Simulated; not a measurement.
Species: Db III. Configuration: [Rn] 5f14 6d2 7s1. All-electron calculation, scalar-relativistic Kohn-Sham, r2SCAN, spin-polarised, spherical densities, finite nucleus; open shells are filled with parallel spins first (spin-orbit coupling, left out, can overturn this in heavy ions); meta-GGA in the generalised Kohn-Sham scheme; Fermi nuclear charge, rms radius 5.96 fm (estimated from 0.836 A^(1/3) + 0.57 fm). Program: a radial shooting solver on a logarithmic mesh with Libxc functionals.

Normalised radial functions P(r) = r R(r), r in bohr:

| r | 6p down |
|---|---|
| 0.001047 | 0.0044 |
| 0.00143 | 0.0071 |
| 0.001954 | 0.0114 |
| 0.00267 | 0.0182 |
| 0.003647 | 0.0289 |
| 0.004983 | 0.0451 |
| 0.006807 | 0.0686 |
| 0.0093 | 0.1008 |
| 0.0127 | 0.1402 |
| 0.01736 | 0.1791 |
| 0.02371 | 0.1989 |
| 0.03239 | 0.1691 |
| 0.04426 | 0.0605 |
| 0.06046 | -0.1158 |
| 0.0826 | -0.2592 |
| 0.1128 | -0.2011 |
| 0.1542 | 0.1059 |
| 0.2106 | 0.3679 |
| 0.2877 | 0.1627 |
| 0.3931 | -0.3763 |
| 0.537 | -0.4907 |
| 0.7336 | 0.1397 |
| 1.002 | 0.8515 |
| 1.369 | 0.9856 |
| 1.871 | 0.6292 |
| 2.555 | 0.2404 |
| 3.491 | 0.0516 |
| 4.769 | 0.0054 |
| 6.516 | 0.0002 |
| 8.901 | 0.0000 |

6p down: eigenvalue -54.570 eV, 4 radial nodes at r = 0.0497, 0.141, 0.317, 0.695 bohr, <r> = 1.39 bohr, 90 % of the charge inside 2.00 bohr.

Timing: the calculation behind this took 0.27 s of wall time on one thread (processor not recorded).
